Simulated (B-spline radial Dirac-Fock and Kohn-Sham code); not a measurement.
# Electron momentum distribution of No⁷⁶⁺: Compton profiles

System: the No⁷⁶⁺ ion, configuration [Ar] 3d8.

The computed values come from a radial finite-basis atomic code: the impulse approximation on relativistic Hartree-Fock (Dirac-Fock) wave functions, averaged over the configuration. pz is in atomic units of momentum; subshell profiles are per electron, for a selection of subshells; open shells are spread over both j values by their weights.

| pz | J total | J 2s1/2 | J 2p1/2 | J 3p3/2 | J 3d5/2 |
| --- | --- | --- | --- | --- | --- |
| 7 | 0.5168 | 0.0203 | 0.0106 | 0.0290 | 0.0209 |
| 10 | 0.4581 | 0.0182 | 0.0106 | 0.0240 | 0.0204 |
| 15 | 0.3422 | 0.0140 | 0.0103 | 0.0127 | 0.0175 |
| 20 | 0.2402 | 0.00988 | 0.00974 | 0.00494 | 0.0126 |
| 30 | 0.1192 | 0.00392 | 0.00784 | 0.00157 | 0.00454 |
| 40 | 0.06437 | 0.00137 | 0.00559 | 0.00145 | 0.00134 |
| 60 | 0.02339 | 0.000528 | 0.00238 | 0.000566 | 0.000124 |
| 100 | 0.006116 | 0.000397 | 0.000436 | 5.34e-05 | 2.86e-06 |

Q: What is the peak value J(0), and which subshell contributes most to it?

A: J(0) = 0.5757. The 3p3/2 subshell gives the largest part, 22 %.

Mean momentum ⟨p⟩ by subshell (a.u.): 1s1/2 138, 2s1/2 49.2, 2p1/2 63.0, 2p3/2 47.0, 3s1/2 24.6, 3p1/2 29.1, 3p3/2 24.5, 3d3/2 29.1, 3d5/2 27.9.
